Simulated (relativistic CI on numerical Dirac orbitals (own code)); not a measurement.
Computed by Dirac equation for one electron, model QED (radiative potential, 1s self-energy scaled to tabulated hydrogen-like ionisation energies) (own radial code, finite nucleus).

CI space: 1s, 2s, 2p, 3s, 3p, 3d, 4s, 4p, 4d, 4f, 5s, 5p, 5d, 5f, 5g, 6s, 6p, 6d. Levels of other configurations are missing.

Outline of the computed level scheme of Mt CIX. Lowest level of each configuration: 1s ²S1/2 at 0 eV; 2p ²P°1/2 at 146610 eV; 2s ²S1/2 at 146899 eV; 3p ²P°1/2 at 177372 eV; 3s ²S1/2 at 177456 eV; 3d ²D3/2 at 180605 eV; 4p ²P°1/2 at 187618 eV; 4s ²S1/2 at 187652 eV; 4d ²D3/2 at 188954 eV.

Some strong electric-dipole decays among the lowest 14 levels: 2p ²P°1/2 → 1s ²S1/2 (9.4e+16 s⁻¹); 2p ²P°3/2 → 1s ²S1/2 (7.1e+16 s⁻¹); 3p ²P°3/2 → 1s ²S1/2 (2.1e+16 s⁻¹); 3p ²P°1/2 → 1s ²S1/2 (1.8e+16 s⁻¹); 3d ²D3/2 → 2p ²P°1/2 (9.7e+15 s⁻¹); 3d ²D5/2 → 2p ²P°3/2 (8.9e+15 s⁻¹); 4p ²P°3/2 → 1s ²S1/2 (8.8e+15 s⁻¹); 4p ²P°1/2 → 1s ²S1/2 (6.4e+15 s⁻¹).

Run time: a run of the calculation behind this took 1.4 s on one thread (processor not recorded).
